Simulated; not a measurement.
Reactions of C2H7BZn, SMILES `C[B](C)[ZnH]`.

Computed with an electronic-structure code on PBE0-D4/def2-TZVP structures; ΔE is electronic, products minus reactants. CCSD(T)/CBS is the MP2 limit (def2-TZVPP, def2-QZVPP) plus CCSD(T) − MP2 in def2-TZVPP, frozen cores. This one scheme is used for every species. DFT in def2-TZVPP. def2 core potentials past Kr. For Br, Cd, Ge, In outer-core shells are correlated without core-valence functions, which leaves a few kJ/mol of doubt a bond. Scalar relativity is left out up to krypton. Each species was taken in one conformer, which may not be the lowest.

```json
{"reaction": "`C[B](C)[ZnH]` + `[CH3][In]([OH])[F]` → `C[O][In]([CH3])[F]` + `C[BH][ZnH]`", "CCSD(T)/CBS(def2) (kcal/mol)": "24.5"}
{"reaction": "`C[B](C)[ZnH]` + HCl → `CB(C)Cl` + `[ZnH2]`", "CCSD(T)/CBS(def2) (kcal/mol)": "?"}
{"reaction": "`C[B](C)[ZnH]` + `N=CBr` → `C/N=C\\Br` + `C[BH][ZnH]`", "CCSD(T)/CBS(def2) (kcal/mol)": "11.7"}
{"reaction": "`C[B](C)[ZnH]` + `O[SiH2]F` → `F[SiH2][O][ZnH]` + `CBC`", "CCSD(T)/CBS(def2) (kcal/mol)": "?"}
{"reaction": "`C[B](C)[ZnH]` + `OC(F)F` → `FC(F)[O][ZnH]` + `CBC`", "CCSD(T)/CBS(def2) (kcal/mol)": "-26.6"}
{"reaction": "`C[B](C)[ZnH]` + H₂S → `CB(C)S` + `[ZnH2]`", "CCSD(T)/CBS(def2) (kcal/mol)": "?"}
{"reaction": "`C[B](C)[ZnH]` + `[SH][Cd][Cl]` → `C[S][Cd][Cl]` + `C[BH][ZnH]`", "CCSD(T)/CBS(def2) (kcal/mol)": "17.3"}
{"reaction": "`C[B](C)[ZnH]` + `BS` → `B[S][ZnH]` + `CBC`", "CCSD(T)/CBS(def2) (kcal/mol)": "-31.0"}
{"reaction": "`C[B](C)[ZnH]` + `[CH3][Ge]([NH2])([OH])[F]` → `C[O][Ge]([CH3])([NH2])[F]` + `C[BH][ZnH]`", "CCSD(T)/CBS(def2) (kcal/mol)": "24.6"}
```

(1) Fill in the missing values. (An estimate is asked.)

Largest T1 diagnostic: 0.017, for `B[S][ZnH]`.

Results:

(1) The calculation gave: `C[B](C)[ZnH]` + HCl → `CB(C)Cl` + `[ZnH2]`: -32.2 kcal/mol; `C[B](C)[ZnH]` + `O[SiH2]F` → `F[SiH2][O][ZnH]` + `CBC`: -28.5 kcal/mol; `C[B](C)[ZnH]` + H₂S → `CB(C)S` + `[ZnH2]`: -29.5 kcal/mol.

Wall times of runs on species here (2 to 14 atoms): PBE0-D4/def2-TZVPP single point (22 runs), 0.2 to 6.5 s each on 2 to 4 threads, plus one NVIDIA H100 GPU for one of the runs; PBE0-D4/def2-TZVP vibrational analysis (19 runs), 1.5 s to 3.4 min each on 2 to 4 threads. They ran on various AMD EPYC and Arm Neoverse processors (where recorded). Some hosts and some GPUs were shared, so the times are rough. The program was a development build.
